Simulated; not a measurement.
Reactions of CH₅BClFSSi (`BCS[SiH](F)Cl`).

Calculated with an electronic-structure code (gas phase, PBE0-D4/def2-TZVP geometries, no zero-point term in ΔE). CBS: MP2 limit from def2 TZ/QZ plus the TZ coupled-cluster correction, frozen cores. This one scheme is used for every species, atoms too. Functionals use def2-TZVPP. No spin–orbit coupling; open shells (•) take unrestricted orbitals. Spin–orbit coupling would lower the free atoms: a little for B, C, Cl, F, S, Si. Bonds to Ge are less sure, by a few kJ/mol each and by 10 to 20 or more in all where they break to atoms, as the def2 sets lack core-valence functions. Scalar relativity is left out up to krypton. Each species was taken in one conformer, which may not be the lowest. Close contacts that the SMILES don't draw, and that count in the energies: S···B 2.11 Å in `BCS[SiH](F)Cl`; S···B 2.14 Å in `BCSBO`.

| reaction | ωB97M-V (eV) | HF/CBS(def2) (eV) | PBE0-D4 (eV) |
| --- | --- | --- | --- |
| `BCS[SiH](F)Cl` + `BBO` → `B[SiH](F)Cl` + `BCSBO` | -0.11 | -0.20 | -0.14 |
| `BCS[SiH](F)Cl` + `C=N` → `BN=C` + `CS[SiH](F)Cl` | -0.98 | -1.30 | -0.99 |
| `BCS[SiH](F)Cl` + `N=C=O` → `O=C=N[SiH](F)Cl` + `BCS` | -0.09 | -0.83 | 0.04 |
| `BCS[SiH](F)Cl` + `FCCF` → `FC[SiH](F)Cl` + `BCSCF` | 1.17 | 0.78 | 1.28 |
| `BCS[SiH](F)Cl` + `FC[SiH2][SiH3]` → `F[SiH](Cl)[SiH2][SiH3]` + `BCSCF` | 1.05 | 0.59 | 0.99 |
| `BCS[SiH](F)Cl` → B• + C• + Cl• + F• + 5 H• + S• + Si• | 41.56 | 30.87 | 41.42 |
| `BCS[SiH](F)Cl` + H₂ → `CS[SiH](F)Cl` + BH₃ | 0.15 | -0.59 | 0.24 |
| `BCS[SiH](F)Cl` + H₂ → `BCS[SiH2]F` + HCl | 1.16 | 0.49 | 1.21 |
| `BCS[SiH](F)Cl` + H–F → `F[SiH](F)Cl` + `BCS` | -0.63 | -1.40 | -0.43 |
| `BCS[SiH](F)Cl` + `C[SiH2][GeH2][F]` → `C[SiH2][SiH](F)Cl` + `BC[S][GeH2][F]` | 0.59 | 0.05 | 0.61 |

(1) Give the CCSD(T)/CBS values in the same order. (Best estimate.)

Largest T1 diagnostic: 0.018, for `N=C=O`.

## Answers

(1) The calculation gave: -0.14, -0.94, -0.10, 1.20, 1.01, 41.27, 0.14, 1.14, -0.59, 0.55 eV.

Wall times of runs on species here (2 to 11 atoms): PBE0-D4/def2-TZVPP single point (24 runs), 0.05 to 6 s each; B97M-V/def2-TZVPP single point (17 runs), 0.15 to 16 s each; wB97M-V/def2-TZVPP single point (24 runs), 0.15 to 18 s each; PBE0-D4/def2-TZVP relaxation (24 runs), 0.15 to 82 s each; PBE0-D4/def2-TZVP vibrational analysis (17 runs), 0.15 s to 4.2 min each; CCSD(T)/def2-TZVPP single point (24 runs), 0.1 s to 6.4 min each. They ran on 2 to 4 threads of Arm Neoverse V1 or Arm Neoverse V2 (where recorded). Some hosts were shared with other jobs. The program was a development build.
